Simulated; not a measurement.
Species: NbF₃, charge 0, multiplicity 3. The spin state was set by rule; other spins were not relaxed. SMILES: [F][Nb]([F])[F]
Geometry: optimised at B3LYP-D3(BJ)/def2-TZVP.

Wanted: vertical electron affinity (to the doublet state of charge -1; a negative value means that the extra electron is unbound and the number depends on the basis; each state is the SCF solution reached for its spin; the UHF <S^2> is 1.15 for the doublet (pure: 0.75); for the doublet T1 is 0.051), in eV. Open shells are spin-unrestricted. No spin-orbit coupling. Past Kr the def2 sets carry scalar-relativistic core potentials. Anions need diffuse functions: def2-D sets add few. 

```tsv
level	program	vertical electron affinity (eV)
BHLYP/def2-TZVPD	unnamed code	0.86
wB97M-V/def2-TZVPD	unnamed code	___
wB97X/def2-TZVPD	unnamed code	1.10
```

Question: Fill in the missing entries.

Answer: 
- wB97M-V/def2-TZVPD, vertical electron affinity (eV): 0.96
